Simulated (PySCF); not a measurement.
Record of a relaxation.

Compound: CH₉GeNSi.
Bonds: N1–Si2, Si2–C3, C3–Ge4. Hydrogens: H5, H6 on N1; H7, H8 on Si2; H9, H10 on C3; H11, H12, H13 on Ge4.

Computed by this run: PySCF, PBE0-D3(BJ)/def2-SVP geometry optimisation, gas phase; density fitting, grid level 1; the optimiser is geomeTRIC in internal coordinates, started from a GFN2-xTB structure with every atom displaced at random (about 0.01 Å). 6 of its 10 geometries are shown. The frame can shift and turn from step to step; on so coarse a grid that alone can change the energy by a few meV, and forces under 0.02 eV/Å are noise.

Step 0: E = -67045.1606 eV, largest atomic force 2.417 eV/Å
```
atom  x, y, z in Å  |  force x, y, z in eV/Å
N1     -1.641    0.784   -0.307   -1.511   1.854  -0.345
Si2    -1.181   -0.845   -0.228    1.285  -0.154  -0.290
C3      0.673   -0.855   -0.571    0.116   0.208   1.647
Ge4     1.668    0.708    0.157   -1.445  -0.311  -0.200
H5     -1.345    1.358   -1.101    0.048  -0.265   0.217
H6     -2.623    1.045   -0.104    0.829  -0.249  -0.006
H7     -1.811   -1.753   -1.191   -0.390  -0.502  -0.350
H8     -1.474   -1.255    1.136   -0.204  -0.452   0.690
H9      0.882   -0.904   -1.614    0.191  -0.089  -1.369
H10     1.116   -1.757   -0.115    0.010  -0.021  -0.052
H11     1.371    0.919    1.625   -0.122  -0.029   0.515
H12     3.129    0.556    0.002    1.254  -0.242  -0.210
H13     1.241    1.981   -0.561   -0.061   0.251  -0.247
```

Step 2: E = -67045.3606 eV, largest atomic force 0.070 eV/Å
```
atom  x, y, z in Å  |  force x, y, z in eV/Å
N1     -1.686    0.831   -0.311   -0.007  -0.038   0.027
Si2    -1.129   -0.813   -0.233   -0.005  -0.069   0.012
C3      0.712   -0.846   -0.594    0.015   0.053  -0.021
Ge4     1.654    0.710    0.141    0.041  -0.028  -0.007
H5     -1.560    1.355   -1.170   -0.019   0.020  -0.012
H6     -2.581    1.058    0.112    0.026   0.028  -0.012
H7     -1.837   -1.771   -1.153    0.022   0.000  -0.006
H8     -1.390   -1.279    1.165   -0.015   0.019   0.000
H9      0.910   -0.891   -1.679   -0.034   0.015   0.021
H10     1.146   -1.761   -0.157    0.009  -0.005  -0.002
H11     1.334    0.879    1.637   -0.009   0.003   0.008
H12     3.180    0.516   -0.017   -0.030  -0.003   0.008
H13     1.254    1.990   -0.614    0.006   0.006  -0.014
```

Step 4: E = -67045.3629 eV, largest atomic force 0.050 eV/Å
```
atom  x, y, z in Å  |  force x, y, z in eV/Å
N1     -1.696    0.819   -0.310   -0.019   0.002  -0.023
Si2    -1.130   -0.823   -0.228    0.006   0.031   0.009
C3      0.710   -0.833   -0.596    0.001  -0.018   0.047
Ge4     1.660    0.715    0.140   -0.029   0.002   0.002
H5     -1.579    1.343   -1.171    0.004  -0.006  -0.001
H6     -2.582    1.058    0.122    0.010  -0.007   0.014
H7     -1.818   -1.789   -1.153   -0.002  -0.005  -0.002
H8     -1.397   -1.280    1.170    0.000  -0.004   0.002
H9      0.894   -0.871   -1.682   -0.005   0.006  -0.025
H10     1.151   -1.750   -0.170    0.010  -0.003  -0.026
H11     1.331    0.889    1.634   -0.006   0.007   0.000
H12     3.181    0.502   -0.007    0.027  -0.005   0.004
H13     1.281    1.997   -0.622    0.002   0.000  -0.003
```

Step 5: E = -67045.3639 eV, largest atomic force 0.052 eV/Å
```
atom  x, y, z in Å  |  force x, y, z in eV/Å
N1     -1.704    0.811   -0.312   -0.008   0.014  -0.035
Si2    -1.127   -0.826   -0.225    0.004   0.042   0.005
C3      0.710   -0.827   -0.600    0.001  -0.041   0.032
Ge4     1.662    0.718    0.141   -0.017   0.010   0.002
H5     -1.597    1.332   -1.176    0.006  -0.011   0.005
H6     -2.581    1.056    0.134    0.002  -0.016   0.018
H7     -1.808   -1.800   -1.147   -0.009  -0.004   0.004
H8     -1.393   -1.279    1.176    0.005  -0.007   0.001
H9      0.883   -0.856   -1.688    0.004   0.011  -0.013
H10     1.159   -1.745   -0.186    0.004  -0.002  -0.023
H11     1.321    0.899    1.631   -0.003   0.005  -0.003
H12     3.184    0.495    0.008    0.010   0.000   0.006
H13     1.297    2.000   -0.629    0.001  -0.002   0.000
```

Step 7: E = -67045.3662 eV, largest atomic force 0.047 eV/Å
```
atom  x, y, z in Å  |  force x, y, z in eV/Å
N1     -1.717    0.792   -0.318    0.018   0.018  -0.018
Si2    -1.115   -0.834   -0.214   -0.002   0.001  -0.003
C3      0.716   -0.815   -0.620    0.001  -0.037  -0.029
Ge4     1.659    0.724    0.141    0.010   0.013   0.008
H5     -1.656    1.298   -1.196   -0.005  -0.003   0.007
H6     -2.562    1.048    0.179   -0.009  -0.011   0.007
H7     -1.795   -1.829   -1.114   -0.008   0.000   0.010
H8     -1.353   -1.270    1.196    0.008   0.003   0.002
H9      0.862   -0.810   -1.714    0.011   0.019   0.016
H10     1.184   -1.742   -0.248   -0.009   0.000   0.003
H11     1.267    0.925    1.617    0.002  -0.001  -0.004
H12     3.185    0.488    0.067   -0.018   0.005   0.002
H13     1.332    2.004   -0.650    0.000  -0.004   0.001
```

Step 9: E = -67045.3670 eV, largest atomic force under 0.02 eV/Å
```
atom  x, y, z in Å  |  force x, y, z in eV/Å
N1     -1.718    0.785   -0.324    0.013   0.005   0.010
Si2    -1.105   -0.836   -0.211   -0.002  -0.016  -0.003
C3      0.721   -0.813   -0.637   -0.003   0.003  -0.017
Ge4     1.653    0.726    0.143    0.003   0.000   0.004
H5     -1.691    1.279   -1.209   -0.007   0.001  -0.003
H6     -2.546    1.042    0.201   -0.005   0.000  -0.005
H7     -1.799   -1.844   -1.086    0.002  -0.001   0.002
H8     -1.316   -1.256    1.208    0.001   0.005   0.001
H9      0.861   -0.786   -1.730    0.003   0.004   0.005
H10     1.196   -1.743   -0.283   -0.003  -0.001   0.006
H11     1.232    0.928    1.611    0.001  -0.002   0.001
H12     3.179    0.490    0.100   -0.003   0.000  -0.002
H13     1.339    2.004   -0.656    0.000   0.000   0.000
```

Question: Summarise the path.

Answer: The energy falls by 0.2064 eV from step 0 to step 9; nine tenths of that is first reached at step 1. It falls at every step. The largest force goes from 2.417 to under 0.02 eV/Å. Among the bonds Ge4–H12 changes most, from 1.477 to 1.545 Å; the atoms move by 0.166 Å rms after alignment.

The cost below is that of the whole optimisation. On Arm Neoverse V2, one thread, shared host with 192 logical CPUs at a one-minute load of 115, this took 65 s and 0.51 GiB of memory at its peak.
